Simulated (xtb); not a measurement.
C₂H₉N₂ (SMILES NCC[NH3+]), charge +1, singlet, at a GFN2-xTB geometry; xtb with GFN2-xTB.

A correct input:

Input for xtb:
```
$ xtb mol.xyz --gfn 2 --chrg 1 --uhf 0 --json

# file mol.xyz
13

N      1.80377605     0.40669877     0.41079244
C      0.55525961     0.53578980    -0.30341136
C     -0.37188673    -0.57391230     0.21204955
N     -1.78540787    -0.35062301    -0.21229831
H      2.34747377    -0.38485303     0.08846894
H      2.37583945     1.23615333     0.32453696
H      0.12800891     1.51067895    -0.04940094
H      0.64176341     0.47195667    -1.40161486
H     -0.03979645    -1.54436968    -0.15816924
H     -0.31610495    -0.58094099     1.30137567
H     -2.39829861    -1.09756326     0.13845438
H     -2.11999881     0.55092376     0.15401811
H     -1.84770119    -0.32578111    -1.23895708
```

It converges to -14.25293 Eh.

Edit:
```diff
-$ xtb mol.xyz --gfn 2 --chrg 1 --uhf 0 --json
+$ xtb mol.xyz --gfn 2 --chrg 1 --uhf 0 --iterations 3 --json
```

Task: What does the program do after this edit?

Result: --iterations 3 is too few SCF cycles. The run doesn't converge: `-1- scf: Self consistent charge iterator did not converge`.

Edit:
```diff
-H      0.64176341     0.47195667    -1.40161486
+H     0,64176341    0.47195667   -1.40161486
```

Task: What does the program do after this edit?

Result: A coordinate of atom 8 has a decimal comma. The run ends without an error, but with the wrong result: -14.21408 Eh against -14.25293 Eh for the correct input (24.38 kcal/mol). Signs: gap 6.53 eV in place of 6.59 eV; gradient norm 0.097 Eh/bohr in place of 0.000 Eh/bohr.

Edit:
```diff
-$ xtb mol.xyz --gfn 2 --chrg 1 --uhf 0 --json
+$ xtb mol.xyz --gfn 2 --json
+# file .CHRG
+2
+
```

Task: Predict the outcome of the edited job.

Result: A .CHRG file left from another job sets the charge, as no --chrg was typed. The run ends without an error, but with the wrong result: -13.57613 Eh against -14.25293 Eh for the correct input (424.7 kcal/mol). Signs: gap 9.96 eV in place of 6.59 eV; gradient norm 0.090 Eh/bohr in place of 0.000 Eh/bohr.

Edit:
```diff
-H     -2.39829861    -1.09756326     0.13845438
+H    -2.06120870   -0.68674612   -0.05445960
```

Task: What happens when this is run?

Result: Atom 11 was placed far too close to atom 4. The run ends without an error, but with the wrong result: -12.92188 Eh against -14.25293 Eh for the correct input (835.2 kcal/mol). Signs: gap 6.93 eV in place of 6.59 eV; gradient norm 7.493 Eh/bohr in place of 0.000 Eh/bohr.
